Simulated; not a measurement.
Pa I, 91 electrons, occupied as [Rn] 5f2 6d1 7s2 (the NIST ground configuration). Calculated with a radial shooting solver on a logarithmic mesh with Libxc functionals: scalar-relativistic Kohn-Sham, BLYP, spin-polarised, spherical densities, finite nucleus; open shells are filled with parallel spins first (spin-orbit coupling, left out, can overturn this in heavy ions); Fermi nuclear charge, rms radius 5.6995 fm.

Unscreened Slater integrals over Kohn-Sham orbitals (hartree). They are taken over the spin-up orbitals.

\begin{tabular}{lr}
integral & value \\ \hline
F0(6d,6d) & 0.27768 \\
F2(6d,6d) & 0.14127 \\
F4(6d,6d) & 0.092060 \\
F0(6d,5f) & 0.34556 \\
F2(6d,5f) & 0.11793 \\
F4(6d,5f) & 0.064822 \\
G1(6d,5f) & 0.087140 \\
G3(6d,5f) & 0.059714 \\
G5(6d,5f) & 0.043504 \\
F0(6d,7s) & 0.24081 \\
G2(6d,7s) & 0.096439 \\
F0(6d,6p) & 0.33928 \\
F2(6d,6p) & 0.14750 \\
G1(6d,6p) & 0.15110 \\
G3(6d,6p) & 0.094105 \\
F0(5f,5f) & 0.57726 \\
F2(5f,5f) & 0.27708 \\
F4(5f,5f) & 0.17742 \\
F6(5f,5f) & 0.12899 \\
F0(5f,7s) & 0.27559 \\
G3(5f,7s) & 0.023317 \\
F0(5f,6p) & 0.51464 \\
F2(5f,6p) & 0.24091 \\
G2(5f,6p) & 0.18181 \\
G4(5f,6p) & 0.12995 \\
F0(7s,7s) & 0.22029 \\
F0(7s,6p) & 0.27181 \\
G1(7s,6p) & 0.025746 \\
F0(6p,6p) & 0.48337 \\
F2(6p,6p) & 0.26368 \\
\end{tabular}

Derived for the open shells (J is the average intra-shell exchange parameter used in DFT+U). 5f: F4/F2 = 0.640, F6/F2 = 0.466, J = (286 F2 + 195 F4 + 250 F6)/6435 = 0.02270 hartree. 6d: Racah B = F2/49 - 5 F4/441 = 0.001839 hartree, C = 35 F4/441 = 0.007306 hartree, C/B = 3.97, F4/F2 = 0.652, J = (F2 + F4)/14 = 0.01667 hartree.

Time and hardware: the calculation behind this took 0.48 s of wall time on one thread (processor not recorded).
